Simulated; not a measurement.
The numbers below are computed, except where a source is named.
U, configuration [Rn] 5f3 6d2 7s1 (not the ground configuration). Code: a radial shooting solver on a logarithmic mesh with Libxc functionals. Model: Dirac Kohn-Sham, PBEsol, spin-unpolarised, spherical densities, finite nucleus; open shells fill j = l - 1/2 first; Fermi nuclear charge, rms radius 5.8571 fm.

Normalised radial functions P(r) = r R(r) (large component), r in bohr:

| r | 6p1/2 | 5f5/2 |
|---|---|---|
| 0.002728 | 0.0278 | 0.0000 |
| 0.004409 | 0.0457 | 0.0000 |
| 0.007124 | 0.0750 | 0.0000 |
| 0.01161 | 0.1187 | 0.0002 |
| 0.01876 | 0.1632 | 0.0012 |
| 0.03031 | 0.1606 | 0.0057 |
| 0.04899 | 0.0299 | 0.0251 |
| 0.07917 | -0.1952 | 0.0905 |
| 0.129 | -0.1514 | 0.2461 |
| 0.2084 | 0.2743 | 0.4129 |
| 0.3368 | 0.1012 | 0.2773 |
| 0.5443 | -0.4948 | -0.3095 |
| 0.8867 | 0.1859 | -0.8257 |
| 1.433 | 0.9219 | -0.7657 |
| 2.316 | 0.5259 | -0.4195 |
| 3.743 | 0.0913 | -0.1580 |
| 6.097 | 0.0036 | -0.0407 |
| 9.853 | 0.0000 | -0.0059 |

6p1/2: eigenvalue -28.722 eV, 4 radial nodes at r = 0.0524, 0.155, 0.360, 0.819 bohr, <r> = 1.66 bohr, 90 % of the charge inside 2.39 bohr. 5f5/2: eigenvalue -2.474 eV, 1 radial node at r = 0.436 bohr, <r> = 1.51 bohr, 90 % of the charge inside 2.50 bohr.

The run behind this took 0.2 s on one thread (processor not recorded).
